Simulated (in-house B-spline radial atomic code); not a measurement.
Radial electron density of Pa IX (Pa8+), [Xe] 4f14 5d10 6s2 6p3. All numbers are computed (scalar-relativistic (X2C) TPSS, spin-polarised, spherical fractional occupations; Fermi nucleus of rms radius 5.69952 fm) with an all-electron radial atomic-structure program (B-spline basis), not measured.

One-electron X2C: radii and densities carry no picture-change correction, so inner-shell <1/r> comes out high (for 1s by about 2 % at Z = 33, 5 % at 54, 10 % at 75, 30 % at 118) and <r> low.

Columns: r (bohr), 4πr²n(r) (electrons per bohr), bar.

```
 0.00022    5.945 #
0.000273    7.811 ##
0.000339     10.2 ###
 0.00042     13.2 ###
0.000521    17.01 ####
0.000647    21.83 #####
0.000803    27.82 #######
0.000997    35.21 #########
 0.00124    44.27 ###########
 0.00154       55 ##############
 0.00191    67.37 #################
 0.00236    80.97 ####################
 0.00293    95.85 ########################
 0.00364    110.8 ############################
 0.00452    124.3 ###############################
 0.00561    134.5 #################################
 0.00696    139.6 ###################################
 0.00864    138.3 ##################################
  0.0107    131.2 #################################
  0.0133    121.3 ##############################
  0.0165    114.7 #############################
  0.0205    118.2 #############################
  0.0254    134.9 ##################################
  0.0316    159.7 ########################################
  0.0392      177 ############################################
  0.0486    173.5 ###########################################
  0.0604    152.8 ######################################
  0.0749    139.4 ###################################
   0.093    151.8 ######################################
   0.115    170.1 ##########################################
   0.143    156.6 #######################################
   0.178    117.1 #############################
   0.221    103.4 ##########################
   0.274    119.3 ##############################
    0.34    113.9 ############################
   0.422    75.86 ###################
   0.523    46.26 ###########
   0.649    38.07 #########
   0.806    31.22 ########
       1    19.66 #####
    1.24    11.14 ###
    1.54    6.442 ##
    1.91    3.008 #
    2.37   0.8429 
    2.95   0.1171 
    3.66 0.007442 
    4.54 0.0001631 
    5.63 1.456e-06
```

On this grid the curve has 4 maxima, near 0.00696, 0.0392, 0.115, 0.274 bohr.

The 6s up radial function P(r) = rR(r), positive near the nucleus:

| r (bohr) | P |
| --- | --- |
| 0.00022 | 0.04002 |
| 0.000339 | 0.05235 |
| 0.000521 | 0.06746 |
| 0.000803 | 0.08592 |
| 0.00124 | 0.1076 |
| 0.00191 | 0.1309 |
| 0.00293 | 0.1522 |
| 0.00452 | 0.1638 |
| 0.00696 | 0.1517 |
| 0.0107 | 0.09748 |
| 0.0165 | -0.01232 |
| 0.0254 | -0.1508 |
| 0.0392 | -0.2112 |
| 0.0604 | -0.046 |
| 0.093 | 0.2523 |
| 0.143 | 0.1693 |
| 0.221 | -0.3473 |
| 0.34 | -0.1365 |
| 0.523 | 0.5827 |
| 0.806 | -0.04412 |
| 1.24 | -1.014 |
| 1.91 | -0.6435 |
| 2.95 | -0.08891 |
| 4.54 | -0.001788 |

Timing: the calculation behind this took 0.65 s on one thread (processor not recorded).
